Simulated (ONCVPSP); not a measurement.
**Rn (Z = 86): ONCV pseudisation with LDA (Perdew-Zunger), scalar-relativistic reference atom.**

Input for ONCVPSP 4.0.1:

```
# ATOM AND REFERENCE CONFIGURATION
# atsym  z   nc   nv     iexc    psfile
  Rn 86.00   10    5        3      upf
#
#   n    l    f
    1    0    2.00
    2    0    2.00
    2    1    6.00
    3    0    2.00
    3    1    6.00
    3    2   10.00
    4    0    2.00
    4    1    6.00
    4    2   10.00
    4    3   14.00
    5    0    2.00
    5    1    6.00
    5    2   10.00
    6    0    2.00
    6    1    6.00
#
# PSEUDOPOTENTIAL AND OPTIMIZATION
# lmax
    2
#
#   l,   rc,      ep,       ncon, nbas, qcut
    0    1.40    0.00    4    7   10.20
    1    1.25    0.00    4    8   11.70
    2    1.05    0.00    4    7    8.20
#
# LOCAL POTENTIAL
# lloc, lpopt,  rc(5),   dvloc0
    4    5    0.95    2.00
#
# VANDERBILT-KLEINMAN-BYLANDER PROJECTORs
# l, nproj, debl
    0    3    1.50
    1    2    2.70
    2    2    3.50
#
# MODEL CORE CHARGE
# icmod, fcfact, rcfact
    0    0.00    0.00
#
# LOG DERIVATIVE ANALYSIS
# epsh1, epsh2, depsh
   -9.00    5.00    0.04
#
# OUTPUT GRID
# rlmax, drl
    6.00    0.01
#
# TEST CONFIGURATIONS
# ncnf
    4
# nvcnf
#   n    l    f
    5
    5    0    2.00
    5    1    6.00
    5    2   10.00
    6    0    2.00
    6    1    5.00
#
    5
    5    0    2.00
    5    1    6.00
    5    2   10.00
    6    0    2.00
    6    1    4.00
#
    5
    5    0    2.00
    5    1    6.00
    5    2   10.00
    6    0    2.00
    6    1    3.00
#
    5
    5    0    2.00
    5    1    5.00
    5    2   10.00
    6    0    2.00
    6    1    6.00
#
```

Command:

```bash
oncvpsp.x < Rn.dat > Rn.out
```

Output (shortened: citation, most of the input echo, consistency checks and plot data are left out):

```
ONCVPSP  (Optimized Norm-Conservinng Vanderbilt PSeudopotential)
scalar-relativistic version 4.0.1

#   n    l    f        energy (Ha)
    1    0    2.00    -3.6226510E+03
    2    0    2.00    -6.5971549E+02
    2    1    6.00    -5.5938937E+02
    3    0    2.00    -1.6178281E+02
    3    1    6.00    -1.3343073E+02
    3    2   10.00    -1.0628634E+02
    4    0    2.00    -3.8539005E+01
    4    1    6.00    -2.9258223E+01
    4    2   10.00    -1.9078912E+01
    4    3   14.00    -7.9759325E+00
    5    0    2.00    -7.4177072E+00
    5    1    6.00    -4.6986667E+00
    5    2   10.00    -1.7049042E+00
    6    0    2.00    -8.1484358E-01
    6    1    6.00    -2.9018677E-01

Reference configufation results
  iterations    23
  all-electron total energy (Ha)   -2.35443746D+04

Begin loop to  construct optimized pseudo wave functions
and semi-local pseudopoentials for all angular momenta

   Wellstate for l =  0  n =  7
     eigenvalue =   0.6852
     asymptotic potential =   1.1852
     half-point radius =  3.3723

Calculating optimized projector #   1

 for l=   0

    Fraction of norm inside rc  0.986188
    Optimizing pswf for qcut=  10.20 a_B^-1,  ecut=  52.03 Ha
    Residual kinetic energy error=  5.09D-07 Ha

    Energy error per electron        Cutoff
         Ha          eV             Ha
         0.01000     0.27211       27.21
         0.00100     0.02721       34.82
         0.00010     0.00272       40.82
         0.00001     0.00027       45.26

Calculating optimized projector #   2

 for l=   0

    Fraction of norm inside rc  0.210725
    Optimizing pswf for qcut=  10.20 a_B^-1,  ecut=  52.03 Ha
    Residual kinetic energy error=  2.96D-06 Ha

    Energy error per electron        Cutoff
         Ha          eV             Ha
         0.01000     0.27211       28.93
         0.00100     0.02721       37.59
         0.00010     0.00272       44.05
         0.00001     0.00027       49.09

Calculating optimized projector #   3

 for l=   0

    Fraction of norm inside rc  0.088345
    Optimizing pswf for qcut=  10.20 a_B^-1,  ecut=  52.03 Ha
    Residual kinetic energy error=  2.37D-06 Ha

    Energy error per electron        Cutoff
         Ha          eV             Ha
         0.01000     0.27211       26.63
         0.00100     0.02721       36.51
         0.00010     0.00272       43.49
         0.00001     0.00027       48.85

Calculating optimized projector #   1

 for l=   1

    Fraction of norm inside rc  0.903132
    Optimizing pswf for qcut=  11.70 a_B^-1,  ecut=  68.40 Ha
    Residual kinetic energy error=  9.57D-07 Ha

    Energy error per electron        Cutoff
         Ha          eV             Ha
         0.01000     0.27211       38.03
         0.00100     0.02721       48.75
         0.00010     0.00272       56.51
         0.00001     0.00027       62.44

Calculating optimized projector #   2

 for l=   1

    Fraction of norm inside rc  0.053341
    Optimizing pswf for qcut=  11.70 a_B^-1,  ecut=  68.40 Ha
    Residual kinetic energy error=  1.13D-06 Ha

    Energy error per electron        Cutoff
         Ha          eV             Ha
         0.01000     0.27211       29.15
         0.00100     0.02721       45.08
         0.00010     0.00272       55.02
         0.00001     0.00027       62.21

   Wellstate for l =  2  n =  7
     eigenvalue =   1.7951
     asymptotic potential =   2.2951
     half-point radius =  3.6187

Calculating optimized projector #   1

 for l=   2

    Fraction of norm inside rc  0.518956
    Optimizing pswf for qcut=   8.19 a_B^-1,  ecut=  33.52 Ha
    Residual kinetic energy error=  9.77D-04 Ha

    Energy error per electron        Cutoff
         Ha          eV             Ha
         0.01000     0.27211       24.94
         0.00100     0.02721       34.72
         0.00010     0.00272      134.63
         0.00001     0.00027      159.73

Calculating optimized projector #   2

 for l=   2

    Fraction of norm inside rc  0.045106
    Optimizing pswf for qcut=   8.19 a_B^-1,  ecut=  33.52 Ha
    Residual kinetic energy error=  2.25D-04 Ha

    Energy error per electron        Cutoff
         Ha          eV             Ha
         0.01000     0.27211       22.00
         0.00100     0.02721       28.33
         0.00010     0.00272      105.53
         0.00001     0.00027      205.98

Construct Vanderbilt / Kleinmman-Bylander projectors

B matrix Hermiticity error, ll=   0
   1   2    2.3774E-03
   1   3   -1.8757E-03
   2   3    1.7245E-04

  Orthonormal projector coefficients  2.9939E+01  7.4752E+00  1.2401E+00

B matrix Hermiticity error, ll=   1
   1   2    1.0542E-03

  Orthonormal projector coefficients  1.8131E+01  2.6418E+00

B matrix Hermiticity error, ll=   2
   1   2   -6.4356E-04

  Orthonormal projector coefficients  1.0479E+01  2.3514E+00

Pseudoatom total energy -289.738945

Diagnostic tests using Vanderbilt-Kleinman-Bylander pseudopotentials
  1 or more projectors used as specified by nproj input data

   l    rcore       rmatch      e in        delta e   norm test  slope test

   0   1.4043896   1.4470299  -7.4177072   0.0000140   1.0004800   1.0004320
   0   1.4043896   1.4470299  -0.8148436   0.0000073   1.0000965   1.0000672
   0   1.4043896   1.4470299   0.6851564   0.0000525   1.0004028   1.0004028

   1   1.2535047   1.2915638  -4.6986667  -0.0000036   1.0003351   1.0003502
   1   1.2535047   1.2915638  -0.2901868   0.0000303   1.0001370   1.0001140

   2   1.0538639   1.0858615  -1.7049042   0.0000091   1.0002525   1.0003189
   2   1.0538639   1.0858615   1.7950958   0.0000511   1.0007444   1.0007444

 Testing for bound ghosts
   n   l    E NL Schr. Eq   E Basis Diag.   E Cutoff

   1   0       -7.417693       -7.417693    134.92
   2   0       -0.814836       -0.805714    134.92

   2   1       -4.698670       -4.698669    193.72
   3   1       -0.290157       -0.177135    193.72

   3   2       -1.704895       -1.702249    231.94

 Testing for highly-localized positive-energy ghosts
       l    <radius>/rc     E Basis Diag.   E Cutoff

       0        0.214371       15.600567    134.92  WARNING - GHOST(+)

Test configuration 0

   n   l     f        eae           eps        diff
   1   0  2.0000-3622.65104020
   2   0  2.0000 -659.71549312
   2   1  6.0000 -559.38936970
   3   0  2.0000 -161.78280839
   3   1  6.0000 -133.43073160
   3   2 10.0000 -106.28634400
   4   0  2.0000  -38.53900477
   4   1  6.0000  -29.25822328
   4   2 10.0000  -19.07891190
   4   3 14.0000   -7.97593253
   5   0  2.0000   -7.41770721   -7.41769320    1.40D-05
   5   1  6.0000   -4.69866673   -4.69867037   -3.64D-06
   5   2 10.0000   -1.70490422   -1.70489511    9.11D-06
   6   0  2.0000   -0.81484358   -0.81483624    7.34D-06
   6   1  6.0000   -0.29018677   -0.29015650    3.03D-05

    Total energies and differences
      AE_ref= -2.35443746D+04  AE_tst= -2.35443746D+04  dif=  0.00D+00
      PS_ref= -2.89738945D+02  PS_tst= -2.89738945D+02  dif=  5.68D-14
      PSP excitation error= -5.68D-14

Test configuration 1

   n   l     f        eae           eps        diff
   1   0  2.0000-3623.00109014
   2   0  2.0000 -660.06440578
   2   1  6.0000 -559.73837865
   3   0  2.0000 -162.13124515
   3   1  6.0000 -133.77917349
   3   2 10.0000 -106.63476987
   4   0  2.0000  -38.88705139
   4   1  6.0000  -29.60621895
   4   2 10.0000  -19.42684704
   4   3 14.0000   -8.32381086
   5   0  2.0000   -7.76441169   -7.76460863   -1.97D-04
   5   1  6.0000   -5.04492902   -5.04497645   -4.74D-05
   5   2 10.0000   -2.04950093   -2.04947774    2.32D-05
   6   0  2.0000   -1.14263949   -1.14263836    1.13D-06
   6   1  5.0000   -0.59378099   -0.59374191    3.91D-05

    Total energies and differences
      AE_ref= -2.35443746D+04  AE_tst= -2.35439356D+04  dif=  4.39D-01
      PS_ref= -2.89738945D+02  PS_tst= -2.89299762D+02  dif=  4.39D-01
      PSP excitation error= -1.91D-04

Test configuration 2

   n   l     f        eae           eps        diff
   1   0  2.0000-3623.39471554
   2   0  2.0000 -660.45603484
   2   1  6.0000 -560.13017068
   3   0  2.0000 -162.52198737
   3   1  6.0000 -134.16992216
   3   2 10.0000 -107.02550126
   4   0  2.0000  -39.27703729
   4   1  6.0000  -29.99610460
   4   2 10.0000  -19.81661907
   4   3 14.0000   -8.71347589
   5   0  2.0000   -8.15182482   -8.15245407   -6.29D-04
   5   1  6.0000   -5.43148317   -5.43162725   -1.44D-04
   5   2 10.0000   -2.43314135   -2.43309808    4.33D-05
   6   0  2.0000   -1.50212315   -1.50214862   -2.55D-05
   6   1  4.0000   -0.92655657   -0.92651392    4.26D-05

    Total energies and differences
      AE_ref= -2.35443746D+04  AE_tst= -2.35431780D+04  dif=  1.20D+00
      PS_ref= -2.89738945D+02  PS_tst= -2.88541782D+02  dif=  1.20D+00
      PSP excitation error= -5.47D-04

Test configuration 3

   n   l     f        eae           eps        diff
   1   0  2.0000-3623.82541380
   2   0  2.0000 -660.88379971
   2   1  6.0000 -560.55817070
   3   0  2.0000 -162.94839920
   3   1  6.0000 -134.59634130
   3   2 10.0000 -107.45190500
   4   0  2.0000  -39.70227176
   4   1  6.0000  -30.42118211
   4   2 10.0000  -20.24152316
   4   3 14.0000   -9.13821640
   5   0  2.0000   -8.57308675   -8.57440274   -1.32D-03
   5   1  6.0000   -5.85140720   -5.85171016   -3.03D-04
   5   2 10.0000   -2.84879696   -2.84872847    6.85D-05
   6   0  2.0000   -1.88667156   -1.88675105   -7.95D-05
   6   1  3.0000   -1.28265625   -1.28261891    3.73D-05

    Total energies and differences
      AE_ref= -2.35443746D+04  AE_tst= -2.35420758D+04  dif=  2.30D+00
      PS_ref= -2.89738945D+02  PS_tst= -2.87438982D+02  dif=  2.30D+00
      PSP excitation error= -1.09D-03

Test configuration 4

   n   l     f        eae           eps        diff
   1   0  2.0000-3623.41285876
   2   0  2.0000 -660.44770224
   2   1  6.0000 -560.12379797
   3   0  2.0000 -162.50159387
   3   1  6.0000 -134.14958807
   3   2 10.0000 -107.00503037
   4   0  2.0000  -39.24670662
   4   1  6.0000  -29.96423949
   4   2 10.0000  -19.78288213
   4   3 14.0000   -8.67724353
   5   0  2.0000   -8.06014522   -8.06936933   -9.22D-03
   5   1  5.0000   -5.31418396   -5.31616023   -1.98D-03
   5   2 10.0000   -2.26844126   -2.26777125    6.70D-04
   6   0  2.0000   -1.22702854   -1.22746119   -4.33D-04
   6   1  6.0000   -0.64153634   -0.64156284   -2.65D-05

    Total energies and differences
      AE_ref= -2.35443746D+04  AE_tst= -2.35393793D+04  dif=  5.00D+00
      PS_ref= -2.89738945D+02  PS_tst= -2.84736601D+02  dif=  5.00D+00
      PSP excitation error= -7.02D-03
```

The run took about 4.5 s on one core of a shared server CPU.
